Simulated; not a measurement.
A set of 12 reactions (redistribution), with CCSD(T)/CBS values in kJ/mol:

```csv
reaction,ΔE
`COB(C)OC` + `C[O][Mg][SH]` → `COB(C)S` + `C[O][Mg][O]C`,76.0
`F[CH]([SiH3])[Al]([F])[Cl]` + `BSC=C` → `[F][AlH][CH](F)[SiH3]` + `BSC(=C)Cl`,233.4
`[NH2][GeH2][O][SiH](N)F` + `C[SiH2][SiH](F)Cl` → `[NH2][GeH2][O][SiH](N)Cl` + `C[SiH2][SiH](F)F`,7.7
`N[Si](O)(Cl)[SbH2]` + `OC[SiH2]F` → `OC[SiH2][SbH2]` + `N[Si](O)(F)Cl`,-31.1
`[OH][Ti]([F])([Cl])[Cl]` + `[O]=[W](=[O])([OH])[OH]` → `[OH][Ti]([OH])([F])[Cl]` + `[O]=[W](=[O])([OH])[Cl]`,-4.6
`[SiH3]B1C[SiH2]O1` + `[CH3][Sn]([F])([F])[Br]` → `BrB1C[SiH2]O1` + `[CH3][Sn]([F])([F])[SiH3]`,-30.7
`[SH][Ga]([Cl])[Cl]` + `[NH2][Mg][Cl]` → `[Cl][Ga]([Cl])[Cl]` + `[NH2][Mg][SH]`,52.3
`C[SiH]([SiH3])[S][AlH2]` + `[OH][AlH][SiH3]` → `C[SiH](O)[SiH3]` + `[AlH2][S][AlH][SiH3]`,-4.0
`[O]=[Nb]([OH])([F])[Cl]` + `C[SiH2]BO` → `[O]=[Nb]([OH])([OH])[F]` + `C[SiH2]BCl`,64.6
`[F][GeH]` + `C[S][Mg][O][SiH3]` → `C[S][GeH]` + `[F][Mg][O][SiH3]`,-86.9
`CC[SiH2]S` + `CBC[SeH]` → `S[SiH2]C[SeH]` + `CBCC`,27.9
`CC(C)OB(N)F` + `C[SiH2][GeH2][F]` → `C[SiH2]B(N)F` + `CC(C)[O][GeH2][F]`,109.6
```

Isolated molecules relaxed with PBE0-D4/def2-TZVP; ΔE leaves out vibrations. CCSD(T)/CBS is the MP2 limit (def2-TZVPP, def2-QZVPP) plus CCSD(T) − MP2 in def2-TZVPP, frozen cores. DFT in def2-TZVPP. B3LYP here is the variant with VWN-RPA as its local correlation; programs differ in this. def2 core potentials past Kr. For Br, Ga, Ge, Mg, Nb, Sb, Se, Sn, Ti, W outer-core shells are correlated without core-valence functions, which leaves a few kJ/mol of doubt a bond. Scalar relativity is left out up to krypton. One conformer a species, not always the lowest. Close contacts that the SMILES don't draw, and that count in the energies: H···Al 1.96 Å in `C[SiH]([SiH3])[S][AlH2]`; H···Al 2.01 Å in `[AlH2][S][AlH][SiH3]`; Se···B 2.35 Å in `CBC[SeH]`.

(1) Give the mean, mean absolute and largest difference (level minus CCSD(T)/CBS, kJ/mol) for: PBE-D4, PBE0-D4, ωB97X-V, B2PLYP, PBE, r2SCAN, B3LYP, HF/def2-TZVPP, MP2/def2-TZVPP, SCS-MP2/def2-TZVPP, CCSD/def2-TZVPP, SCS-MP2/def2-QZVPP, HF/CBS(def2), CCSD/CBS(def2). (Estimate.)

The largest T1 diagnostic in the set is 0.024, for `[OH][Ti]([F])([Cl])[Cl]` (customary mark 0.02).

CCSD(T)/CBS is a level of theory with its own doubt, and the functionals carry their triple-zeta basis error, so these figures describe this set and don't rank the functionals.

## Answers

(1) Computed: 
| level | mean | mean absolute | largest |
| --- | --- | --- | --- |
| PBE-D4 | -1.1 | 3.6 | -16.7 |
| PBE0-D4 | 0.4 | 2.6 | 6.3 |
| ωB97X-V | 0.5 | 3.1 | 13.7 |
| B2PLYP | 0.9 | 2.0 | 5.0 |
| PBE | -0.6 | 3.4 | -14.2 |
| r2SCAN | 0.5 | 2.1 | 5.1 |
| B3LYP | 1.7 | 3.3 | 8.4 |
| HF/def2-TZVPP | 5.5 | 10.8 | 27.6 |
| MP2/def2-TZVPP | -1.1 | 4.0 | -9.6 |
| SCS-MP2/def2-TZVPP | -0.7 | 3.4 | -7.1 |
| CCSD/def2-TZVPP | 0.5 | 2.8 | 8.9 |
| SCS-MP2/def2-QZVPP | -0.5 | 2.8 | -6.8 |
| HF/CBS(def2) | 5.5 | 10.9 | 25.5 |
| CCSD/CBS(def2) | 0.6 | 1.9 | 4.8 |

Wall-clock times of runs on species here (3 to 16 atoms): PBE-D4/def2-TZVPP single point (48 runs), 1.1 to 10 s each on 2 to 4 threads, plus one NVIDIA H100 GPU for 4 of the runs; PBE0-D4/def2-TZVPP single point (48 runs), 1.1 to 14 s each on 2 to 4 threads, plus one NVIDIA H100 GPU for 4 of the runs; MP2/def2-QZVPP single point (47 runs), 3.4 s to 1.9 min each on 2 to 4 threads, plus one NVIDIA H100 GPU for 7 of the runs; PBE0-D4/def2-TZVP relaxation (48 runs), 6 s to 2.6 min each on 2 to 4 threads, plus one NVIDIA H100 GPU for 8 of the runs; CCSD(T)/def2-TZVPP single point (48 runs), 1.5 s to 17 min each on 2 to 4 threads, plus one NVIDIA H100 GPU for 9 of the runs; PBE0-D4/def2-TZVP vibrational analysis (38 runs), 13 s to 4.4 min each on 2 to 4 threads, plus one NVIDIA H100 GPU for 4 of the runs. They ran on various AMD EPYC, Arm Neoverse and Intel Xeon processors (where recorded). Some hosts and some GPUs were shared with other jobs. The program was a development build.
